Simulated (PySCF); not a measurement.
**Substituent effects on chemical shifts**

Parent skeleton `[SiH3:1][NH:2][SiH:3]1[CH:4]=[CH:5][CH:6]=[CH:7]1`; one hydrogen on atom 5 is replaced by X. Hydrogens on one atom are averaged.

Theory: geometry from GFN2-xTB, PBE0/pcSseg-1 with gauge-including orbitals, in PySCF 2.14.0 with density-fitted response routines (relativity neglected, a single conformation, rapidly exchanging positions averaged, in vacuum).

δ = σ(ref) − σ, references computed at the same level: ²⁹Si (σref 349.16), ¹³C (σref 186.93), ¹H (σref 31.72) against TMS; NH3 for ¹⁵N (σref 267.73).

Parent (X = H): Si1 -53.9, N2 -0.1, Si3 -18.2, C4 136.3, C5 155.2, C6 155.2, C7 136.3, H(Si1) 4.86, H(Si3) 5.12 ppm. Effects are Δδ = δ(X) − δ(H), positive for deshielding.

Problem. Give Δδ (ppm) for X = OC2H5, allyl, CH2F, ethynyl, CHO, vinyl, CHF2, OSiH3, CONH2.

Solution. 
```csv
X,SMILES,Si1,N2,Si3,C4,C5,C6,C7,H(Si1),H(Si3)
OC2H5,CCOC1=C[Si@H](N[SiH3])C=C1,-1.9,+4.7,+1.7,-50.9,+24.6,-1.6,+5.3,-0.02,+0.10
allyl,C=CCC1=C[Si@@H](N[SiH3])C=C1,-0.7,+1.5,+3.7,-9.6,+11.9,+0.8,+3.1,-0.02,+0.04
CH2F,FCC1=C[Si@@H](N[SiH3])C=C1,+0.2,+1.9,+2.5,-9.0,+8.6,-3.8,+1.4,+0.01,+0.08
ethynyl,C#CC1=C[Si@@H](N[SiH3])C=C1,-0.2,+1.2,+3.5,+10.6,-9.1,+2.0,-1.3,-0.01,+0.06
CHO,O=CC1=C[Si@H](N[SiH3])C=C1,+1.3,+1.5,+3.9,+20.9,+8.5,-3.4,+2.8,+0.03,+0.18
vinyl,C=CC1=C[Si@H](N[SiH3])C=C1,-0.7,+2.8,+1.0,-1.4,+7.8,-5.3,+3.8,-0.01,+0.07
CHF2,FC(F)C1=C[Si@H](N[SiH3])C=C1,+0.5,-1.5,+2.9,-3.9,+6.7,-4.8,+4.8,+0.01,+0.12
OSiH3,[SiH3]N[Si@@H]1C=CC(O[SiH3])=C1,-1.2,+4.2,+0.9,-43.4,+21.5,-1.1,+6.2,-0.01,+0.09
CONH2,NC(=O)C1=C[Si@@H](N[SiH3])C=C1,+0.1,+1.3,+6.3,-0.5,+5.0,+2.3,-2.5,+0.00,+0.14
```

Problem. Which position responds most, and to which substituents?

Solution. C4: from -50.9 ppm with OC2H5 to +20.9 ppm with CHO.

Experimental scales use liquid or dissolved standards, which lie at an offset from isolated NH3 (liquid NH3: subtract about 20 ppm).

Run times: 10 timed runs behind this (PBE0/pcSseg-1 NMR shielding; inputs of 16 to 23 atoms) needed 49 s to 2.4 min of wall time each (median 1.7 min), on one thread of Arm Neoverse N1. The hosts were shared, so the times are rough.
